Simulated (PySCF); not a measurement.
Isomers of C2H14NPSi4.

All values: PBE0/pcSseg-1 (PySCF) at GFN2-xTB geometries, gas phase, one conformer each.

Problem. Rank by the lowest IAO charge on any atom, lowest value first.
A. `[CH3:1][Si@@H:2]1[SiH2:3][NH:4][CH2:5][SiH2:6][Si@@H:7]1[PH2:8]` with Si6–Si7–P8–H -168° and -75°, C1–Si2–Si3–N4 -96°, Si2–Si3–N4–C5 -59°, Si3–N4–C5–Si6 88°, N4–C5–Si6–Si7 -65°
B. `[CH3:1][N:2]1[CH2:3][Si:4]([SiH3:5])([SiH3:6])[Si@H:7]1[PH2:8]` with Si4–Si7–P8–H -81° and 11°, C1–N2–C3–Si4 -179°, N2–C3–Si4–Si5 126°, C3–Si4–Si7–P8 -113°, C1–N2–Si7–Si4 174°
C. `[CH3:1][Si@@H:2]1[SiH2:3][Si@H:4]([CH3:5])[Si@@:6]1([NH2:7])[PH2:8]` with Si4–Si6–N7–H -59° and 155°, Si4–Si6–P8–H -31° and 61°, C1–Si2–Si3–Si4 -101°, Si2–Si3–Si4–C5 102°, Si3–Si4–Si6–N7 135°, C1–Si2–Si6–Si4 102°

Solution. C (-0.819 e), A (-0.682 e), B (-0.491 e).

Problem. Rank by the highest Hirshfeld charge on any atom, highest value first.
A. `[CH3:1][CH2:2][Si@:3]1([NH2:4])[SiH2:5][Si@@H:6]([PH2:7])[SiH2:8]1` with C1–C2–Si3–N4 77°, C2–Si3–N4–H 180° and -37°, Si5–Si6–P7–H -42° and 50°
B. `[CH3:1][N:2]1[CH2:3][Si:4]([SiH3:5])([SiH3:6])[Si@H:7]1[PH2:8]` with Si4–Si7–P8–H -81° and 11°, C1–N2–C3–Si4 -179°, N2–C3–Si4–Si5 126°, C3–Si4–Si7–P8 -113°, C1–N2–Si7–Si4 174°
C. `[CH3:1][Si@@H:2]1[SiH2:3][NH:4][CH2:5][SiH2:6][Si@H:7]1[PH2:8]` with Si6–Si7–P8–H 55° and -37°, C1–Si2–Si3–N4 -107°, Si2–Si3–N4–C5 49°, Si3–N4–C5–Si6 -95°, N4–C5–Si6–Si7 58°
D. `[CH3:1][Si@@H:2]1[SiH2:3][Si@H:4]([CH3:5])[Si@:6]1([NH2:7])[PH2:8]` with Si4–Si6–N7–H 161° and -66°, Si4–Si6–P8–H -114° and -22°, C1–Si2–Si3–Si4 -106°, Si2–Si3–Si4–C5 107°, Si3–Si4–Si6–N7 -101°, C1–Si2–Si6–Si4 107°
E. `[SiH3:1][CH2:2][NH:3][Si@@H:4]1[CH2:5][SiH2:6][Si@H:7]1[PH2:8]` with Si1–C2–N3–Si4 -90°, C2–N3–Si4–C5 -59°, Si6–Si7–P8–H 41° and -52°

Solution. E (+0.307 e), C (+0.274 e), A (+0.260 e), B (+0.239 e), D (+0.182 e).

Problem. Rank by LUMO energy, highest first.
A. `[CH3:1][Si@@H:2]1[SiH2:3][Si@H:4]([CH3:5])[Si@:6]1([NH2:7])[PH2:8]` with Si4–Si6–N7–H 161° and -66°, Si4–Si6–P8–H -114° and -22°, C1–Si2–Si3–Si4 -106°, Si2–Si3–Si4–C5 107°, Si3–Si4–Si6–N7 -101°, C1–Si2–Si6–Si4 107°
B. `[CH3:1][CH2:2][Si@:3]1([NH2:4])[SiH2:5][Si@H:6]([PH2:7])[SiH2:8]1` with C1–C2–Si3–N4 75°, C2–Si3–N4–H -40° and 178°, Si5–Si6–P7–H -48° and 44°, C2–Si3–Si5–Si6 -113°, Si3–Si5–Si6–P7 107°, Si5–Si6–Si8–Si3 6°, C2–Si3–Si8–Si6 109°
C. `[SiH3:1][CH2:2][NH:3][Si@@H:4]1[CH2:5][SiH2:6][Si@@H:7]1[PH2:8]` with Si1–C2–N3–Si4 -89°, C2–N3–Si4–C5 -62°, Si6–Si7–P8–H -47° and 46°
D. `[CH3:1][NH:2][Si@@:3]1([PH2:4])[CH2:5][SiH2:6][SiH2:7][SiH2:8]1` with C1–N2–Si3–P4 -175°, N2–Si3–P4–H -88° and 179°, N2–Si3–C5–Si6 158°, Si3–C5–Si6–Si7 -38°, C5–Si6–Si7–Si8 22°, Si6–Si7–Si8–Si3 -4°

Solution. C (-0.87 eV), D (-1.08 eV), A (-1.28 eV), B (-1.53 eV).

All values together:

| SMILES | μ (D) | HOMO (eV) | LUMO (eV) | lowest IAO charge (e) | highest IAO charge (e) | lowest Hirshfeld charge (e) | highest Hirshfeld charge (e) |
| --- | --- | --- | --- | --- | --- | --- | --- |
| CN[Si@@]1(P)C[SiH2][SiH2][SiH2]1 | 1.42 | -6.61 | -1.08 | -0.827 (C) | +0.733 (Si) | -0.260 (C) | +0.275 (Si) |
| CC[Si@]1(N)[SiH2][Si@@H](P)[SiH2]1 | 2.78 | -6.51 | -1.56 | -0.821 (N) | +0.670 (Si) | -0.316 (N) | +0.260 (Si) |
| C[Si@@H]1[SiH2]NC[SiH2][Si@H]1P | 1.34 | -6.15 | -0.92 | -0.683 (C) | +0.619 (Si) | -0.245 (N) | +0.274 (Si) |
| C[Si@@H]1[SiH2][Si@H](C)[Si@@]1(N)P | 1.83 | -6.41 | -1.43 | -0.819 (N) | +0.467 (Si) | -0.317 (N) | +0.188 (Si) |
| CN1C[Si]([SiH3])([SiH3])[Si@H]1P | 0.76 | -6.33 | -0.98 | -0.491 (N) | +0.589 (Si) | -0.177 (N) | +0.239 (Si) |
| [SiH3]CN[Si@@H]1C[SiH2][Si@@H]1P | 1.44 | -6.56 | -0.87 | -0.825 (C) | +0.763 (Si) | -0.257 (C) | +0.308 (Si) |
| C[Si@@H]1[SiH2][Si@@H](C)[Si]1(N)P | 0.85 | -6.65 | -1.30 | -0.826 (N) | +0.438 (Si) | -0.320 (N) | +0.183 (Si) |
| C[Si@@H]1[SiH2][Si@H](C)[Si@]1(N)P | 0.56 | -6.67 | -1.28 | -0.826 (N) | +0.435 (Si) | -0.322 (N) | +0.182 (Si) |
| [SiH3]CN[Si@@H]1C[SiH2][Si@H]1P | 1.43 | -6.54 | -0.93 | -0.824 (C) | +0.762 (Si) | -0.257 (C) | +0.307 (Si) |
| C[Si@@H]1[SiH2]NC[SiH2][Si@@H]1P | 1.36 | -6.17 | -0.94 | -0.682 (C) | +0.616 (Si) | -0.243 (N) | +0.272 (Si) |
| CC[Si@]1(N)[SiH2][Si@H](P)[SiH2]1 | 2.87 | -6.52 | -1.53 | -0.818 (N) | +0.669 (Si) | -0.315 (N) | +0.259 (Si) |

Conformers: `[CH3:1][NH:2][Si@@:3]1([PH2:4])[CH2:5][SiH2:6][SiH2:7][SiH2:8]1` with C1–N2–Si3–P4 -175°, N2–Si3–P4–H -88° and 179°, N2–Si3–C5–Si6 158°, Si3–C5–Si6–Si7 -38°, C5–Si6–Si7–Si8 22°, Si6–Si7–Si8–Si3 -4°; `[CH3:1][CH2:2][Si@:3]1([NH2:4])[SiH2:5][Si@@H:6]([PH2:7])[SiH2:8]1` with C1–C2–Si3–N4 77°, C2–Si3–N4–H 180° and -37°, Si5–Si6–P7–H -42° and 50°; `[CH3:1][Si@@H:2]1[SiH2:3][NH:4][CH2:5][SiH2:6][Si@H:7]1[PH2:8]` with Si6–Si7–P8–H 55° and -37°, C1–Si2–Si3–N4 -107°, Si2–Si3–N4–C5 49°, Si3–N4–C5–Si6 -95°, N4–C5–Si6–Si7 58°; `[CH3:1][Si@@H:2]1[SiH2:3][Si@H:4]([CH3:5])[Si@@:6]1([NH2:7])[PH2:8]` with Si4–Si6–N7–H -59° and 155°, Si4–Si6–P8–H -31° and 61°, C1–Si2–Si3–Si4 -101°, Si2–Si3–Si4–C5 102°, Si3–Si4–Si6–N7 135°, C1–Si2–Si6–Si4 102°; `[CH3:1][N:2]1[CH2:3][Si:4]([SiH3:5])([SiH3:6])[Si@H:7]1[PH2:8]` with Si4–Si7–P8–H -81° and 11°, C1–N2–C3–Si4 -179°, N2–C3–Si4–Si5 126°, C3–Si4–Si7–P8 -113°, C1–N2–Si7–Si4 174°; `[SiH3:1][CH2:2][NH:3][Si@@H:4]1[CH2:5][SiH2:6][Si@@H:7]1[PH2:8]` with Si1–C2–N3–Si4 -89°, C2–N3–Si4–C5 -62°, Si6–Si7–P8–H -47° and 46°; `[CH3:1][Si@@H:2]1[SiH2:3][Si@@H:4]([CH3:5])[Si:6]1([NH2:7])[PH2:8]` with Si4–Si6–N7–H 163° and -63°, Si4–Si6–P8–H -70° and 22°; `[CH3:1][Si@@H:2]1[SiH2:3][Si@H:4]([CH3:5])[Si@:6]1([NH2:7])[PH2:8]` with Si4–Si6–N7–H 161° and -66°, Si4–Si6–P8–H -114° and -22°, C1–Si2–Si3–Si4 -106°, Si2–Si3–Si4–C5 107°, Si3–Si4–Si6–N7 -101°, C1–Si2–Si6–Si4 107°; `[SiH3:1][CH2:2][NH:3][Si@@H:4]1[CH2:5][SiH2:6][Si@H:7]1[PH2:8]` with Si1–C2–N3–Si4 -90°, C2–N3–Si4–C5 -59°, Si6–Si7–P8–H 41° and -52°; `[CH3:1][Si@@H:2]1[SiH2:3][NH:4][CH2:5][SiH2:6][Si@@H:7]1[PH2:8]` with Si6–Si7–P8–H -168° and -75°, C1–Si2–Si3–N4 -96°, Si2–Si3–N4–C5 -59°, Si3–N4–C5–Si6 88°, N4–C5–Si6–Si7 -65°; `[CH3:1][CH2:2][Si@:3]1([NH2:4])[SiH2:5][Si@H:6]([PH2:7])[SiH2:8]1` with C1–C2–Si3–N4 75°, C2–Si3–N4–H -40° and 178°, Si5–Si6–P7–H -48° and 44°, C2–Si3–Si5–Si6 -113°, Si3–Si5–Si6–P7 107°, Si5–Si6–Si8–Si3 6°, C2–Si3–Si8–Si6 109°.

Timing: 11 timed runs behind this (PBE0/pcSseg-1 NMR shielding; inputs of 22 atoms) took 68 s to 2.2 min of wall time each (median 84 s), on one thread of Arm Neoverse N1 or Arm Neoverse V1. The hosts were shared with other jobs.
